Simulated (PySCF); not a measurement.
## Ce(OCH3)3 at several levels of theory

Computed with PySCF 2.14.0 (density fitting, no spin-orbit coupling) at the geometry relaxed with PBE:

```xyz
16
Ce(OCH3)3 (singlet in the valence; each metal's 4f electrons, 1 of them, lie in its core potential, out of spins and levels)
Ce    0.0000    0.0000    1.1655
O     2.0670    0.0185    0.5340
C     3.3043    0.0059   -0.1018
H     3.3652    0.7614   -0.9226
H     4.1372    0.2375    0.6069
H     3.5371   -0.9882   -0.5568
O    -1.0495    1.7808    0.5340
C    -1.6573    2.8587   -0.1018
H    -2.3420    2.5337   -0.9226
H    -2.2743    3.4642    0.6069
H    -0.9127    3.5573   -0.5568
O    -1.0175   -1.7993    0.5340
C    -1.6470   -2.8646   -0.1018
H    -1.0232   -3.2950   -0.9226
H    -1.8629   -3.7017    0.6069
H    -2.6243   -2.5691   -0.5568
```

```
level                                                              basis    state  HOMO (eV)  gap (eV)  charge on Ce1 (e)  population of f-type functions on Ce1 (polarisation alone where 4f lies in the core)  dipole about the centre of mass (D)  largest force component (eV/Å)
  PBE      Ce lcecp-1-SVP with ECP47, O def2-SVP, C def2-SVP, H def2-SVP  singlet      -5.25      3.26               1.07                                                                                  0.09                                 2.69                            0.02
 TPSS                                                           the same  singlet      -5.34      3.53               1.17                                                                                  0.09                                 2.81                            0.36
  PBE  Ce lcecp-1-TZVP with ECP47, O def2-TZVP, C def2-TZVP, H def2-TZVP  singlet      -5.43      3.40               1.42                                                                                  0.12                                 2.99                            0.55
```

In the lcecp rows the 4f levels are missing from HOMO and gap, and the state counts the valence alone.

Charges are Mulliken's, which hang on the basis. The relaxation used the grid (50, 194), these runs (75, 302) or, all-electron (x2c bases, spin-free X2C Hamiltonian), (99, 590).

**Question.** A further run in the first row's basis gives HOMO (eV) -6.75, gap (eV) 5.35, charge on Ce1 (e) 1.30, population of f-type functions on Ce1 (polarisation alone where 4f lies in the core) 0.10, dipole about the centre of mass (D) 2.97, largest force component (eV/Å) 0.32. Which level was it?
A. PBE0
B. r2SCAN
C. wB97X

**Answer.** A. The others give HOMO -5.54 eV (r2SCAN); -9.12 eV (wB97X).

In the first row's basis the gap widens with exact exchange: 3.3 to 4.0 eV for PBE, TPSS, r2SCAN (none); 5.4 eV for PBE0 (a fixed share); 9.4 eV for wB97X (rising or full at long range).

No frequency check is given that shows the relaxed geometry to be a minimum, and it was reached by following one of several unstable modes of a saddle point. An lcecp potential fixes the number of 4f electrons, so in runs with it no electron can move into or out of that shell.

Time and hardware: 6 timed runs behind this (inputs of 16 atoms) took 16 to 59 s of wall time each (median 29 s), on 4 threads of Intel Xeon Platinum 8375C (Ice Lake). The hosts were shared, so the times are rough.
